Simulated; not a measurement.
Ge IV, 29 electrons, occupied as [Ar] 3d10 4s1 (the NIST ground configuration).

Method: Dirac Kohn-Sham, PBEsol, spin-unpolarised, spherical densities, point nucleus; computed with a radial shooting solver on a logarithmic mesh with Libxc functionals.

Energy parts (eV):
| part | energy |
|---|---|
| total | -57015.283 |
| kinetic | 58219.834 |
| electron-nucleus | -136665.534 |
| Hartree | 23530.754 |
| exchange-correlation | -2100.337 |

Orbitals (lengths in bohr, moments of r in powers of bohr; <r^-3> diverges for s and p1/2):
| orbital | occ. | eigenvalue (eV) | <1/r> | <r^-3> | <r^2> | small-component weight |
|---|---|---|---|---|---|---|
| 1s1/2 | 2 | -10983.41 | 32.37 | - | 0.002976 | 1.34e-02 |
| 2s1/2 | 2 | -1404.141 | 7.145 | - | 0.05204 | 2.59e-03 |
| 2p1/2 | 2 | -1253.123 | 7.109 | - | 0.04037 | 2.58e-03 |
| 2p3/2 | 4 | -1221.283 | 6.915 | 958.0 | 0.04187 | 2.53e-03 |
| 3s1/2 | 2 | -202.0940 | 2.291 | - | 0.4499 | 5.94e-04 |
| 3p1/2 | 2 | -152.2965 | 2.165 | - | 0.4816 | 5.45e-04 |
| 3p3/2 | 4 | -148.0158 | 2.119 | 129.8 | 0.4976 | 5.31e-04 |
| 3d3/2 | 4 | -63.4636 | 1.802 | 14.64 | 0.6607 | 4.05e-04 |
| 3d5/2 | 6 | -62.8708 | 1.790 | 14.23 | 0.6696 | 4.01e-04 |
| 4s1/2 | 1 | -40.3837 | 0.7148 | - | 3.851 | 9.09e-05 |
| 4p1/2 | 0 | -30.2173 | 0.6123 | - | 5.148 | 6.99e-05 |
| 4p3/2 | 0 | -29.8286 | 0.6041 | 11.91 | 5.271 | 6.87e-05 |

The highest occupied level is 4s1/2 at -40.384 eV. The density falls to 0.001 e/bohr^3 at r = 3.04 bohr.

Timing: the calculation behind this took 0.12 s of wall time on one thread (processor not recorded).
